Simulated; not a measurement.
Neutral einsteinium inside a hard spherical wall (all orbitals vanish at R), configuration held at [Rn] 5f11 7s2 and not refilled when levels cross. All-electron calculation, scalar-relativistic Kohn-Sham, PBE, spin-polarised, spherical densities, point nucleus; open shells are filled with parallel spins first (spin-orbit coupling, left out, can overturn this in heavy ions). Program: a radial shooting solver on a logarithmic mesh with Libxc functionals. Eigenvalues in eV for spin up, with the zero of energy where the potential of the charges vanishes at infinity; a dash marks a level that is unbound or too diffuse for the functional's potential to be trusted. A positive occupied level is held by the wall or, in an anion where self-interaction has pushed it up, behind a barrier. The pressure on the wall is -dE/dV.

R (bohr),E (hartree),kinetic (hartree),e(6s),e(6p),e(5f),e(7s),"e(7p, empty)","e(6d, empty)",pressure (GPa)
free,-33831.0728,41332.708,-58.885,-25.029,-5.298,-4.073,-0.863,-0.723,0
20,-33831.0728,41332.708,-58.885,-25.029,-5.298,-4.073,-0.861,-0.723,< 0.0001
8,-33831.0601,41332.810,-58.365,-24.516,-4.786,-3.599,0.513,-0.099,0.454
7,-33831.0391,41332.939,-57.869,-24.033,-4.297,-3.050,1.692,0.469,1.56
5,-33830.8214,41333.984,-55.298,-21.613,-1.726,1.012,9.252,3.717,25.3
4,-33830.2665,41336.469,-51.618,-18.229,2.118,9.007,22.396,8.861,151
3.5,-33829.4768,41339.980,-47.816,-14.591,6.272,18.629,36.861,14.480,444
2.5,-33822.4244,41368.997,-27.032,8.729,29.915,82.837,121.38,49.154,6330
1.5,-33739.5466,41658.718,123.46,202.29,157.81,528.50,634.74,300.66,278000

Cost: 9 timed runs behind this took 0.37 to 0.47 s of wall time each (median 0.42 s), on one thread (processor not recorded).
